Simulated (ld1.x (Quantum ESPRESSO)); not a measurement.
PBE RRKJ dataset for americium, scalar-relativistic all-electron reference.

* Element: americium (Am)
* Generator: ld1.x (Quantum ESPRESSO) 7.5
* Type: norm-conserving RRKJ (Kleinman–Bylander form)
* Functional: PBE
* Relativity: scalar-relativistic
* Frozen core: [Xe] 4f14 5d10
* Valence charge: 17
* Reference configuration: 5f7 6s2 6p6 6d0 7s1 7p0 (charge +1)
* Partial waves: 6s (bound): rc 1.50 bohr; 6p (bound): rc 2.35 bohr; 6d (bound, empty): rc 3.40 bohr; 5f (bound): rc 1.10 bohr
* Local potential: all-electron potential smoothed inside 2.95 bohr (lloc = -2)
* Core correction: none

Occupied shells without a wave of their own: 7s. They enter only through the test configuration that unscreens the potential.

All-electron outer shells of the reference configuration (PBE, scalar-relativistic, ld1.x):

```tsv
shell	level (eV)	outermost node (bohr)	outermost maximum (bohr)
5p	-239.00	0.39	0.67
5d	-117.42	0.41	0.75
6s	-57.16	0.73	1.26
6p	-29.20	0.83	1.52
7s	-9.03	1.65	3.27
5f	-8.81	0.41	0.96
6d	-6.73	1.01	2.33
7p	-5.08	2.11	4.46
```

(1) Is a potential produced?

Answers

(1) No. ld1.x (Quantum ESPRESSO) 7.5 stopped with "compute_chi: n is too large": the Bessel-function wave could not be built (negative determinant in compute_phi), and the routine for χ then failed on it.

The calculation behind this lasted 0.19 s of wall time on one thread (processor not recorded).
